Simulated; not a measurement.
The gradient vanishes at this geometry of ClH5Si3.

```xyz
9

Si     2.1139    -0.6180     0.0428
Cl     0.5580     2.6496     0.5742
Si    -1.7904    -0.0772     0.0074
Si     0.4041     0.7234    -0.1928
H      1.9813    -1.8748    -0.7328
H      3.4867    -0.0648    -0.0254
H     -2.6756     0.7077    -0.8854
H     -1.7906    -1.4969    -0.4186
H     -2.2853     0.0382     1.3995
```
Charge 0, spin multiplicity 1.

Problem. Minimum or saddle, according to B3LYP (VWN5)/def2-TZVP, restricted?

Solution. Minimum. Vibrational wavenumbers (cm⁻¹): 90, 106, 120, 128, 320, 324 (the lowest ones). Another start of this set ends 8.72 kcal/mol lower at this level (Cl[SiH]1[SiH2][SiH2]1; Cs).
